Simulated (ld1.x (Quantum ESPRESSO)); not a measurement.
**Es: PAW pseudisation with BP86, scalar-relativistic reference atom.**

einsteinium (Es), PAW, made with ld1.x (Quantum ESPRESSO) 7.5 (BP86, scalar-relativistic). Core [Xe] 4f14 5d10 5f10, reference 6s2 6p6 6d1 7s2 7p0. Waves: 6s (bound): rcut 0.40, rcutus 0.55 bohr; 7s (bound): rcut 0.40, rcutus 0.55 bohr; 6p (bound): rcut 2.80, rcutus 3.40 bohr; 7p (bound, empty): rcut 2.80, rcutus 3.40 bohr; 6d (bound): rcut 2.60, rcutus 2.85 bohr; 6d channel at 0.2 Ry: rcut 2.60, rcutus 2.85 bohr. Local part: all-electron potential smoothed inside 2.30 bohr (lloc = -1). Core correction: Bessel-smoothed model core inside 0.50 bohr. Augmentation charge: BG, radius 0.40 bohr.

All-electron outer shells of the reference configuration (BP86, scalar-relativistic, ld1.x):

| shell | level (eV) | outermost node (bohr) | outermost maximum (bohr) |
| --- | --- | --- | --- |
| 5d | -137.04 | 0.38 | 0.69 |
| 6s | -62.31 | 0.67 | 1.15 |
| 6p | -27.76 | 0.77 | 1.41 |
| 5f | -9.12 | 0.38 | 0.84 |
| 7s | -4.93 | 1.51 | 3.10 |
| 6d | -1.84 | 0.92 | 2.18 |
| 7p | -1.17 | 1.97 | 4.68 |

**Question.** Does the generator finish with these settings?

**Answer.** No. ld1.x (Quantum ESPRESSO) 7.5 stopped with "run_pseudo: Errors in PS-KS equation": the pseudo-atom solver did not find the valence states with the expected number of nodes, which is the usual sign of a ghost state. The 6s radius of 0.55 bohr lies inside the outermost node of the all-electron wave at 0.67 bohr. Before that it printed "Warning: n=1, l=0 expected 0 nodes, found 2".

Run time: the run behind this lasted 1.2 s of wall time on one thread (processor not recorded).
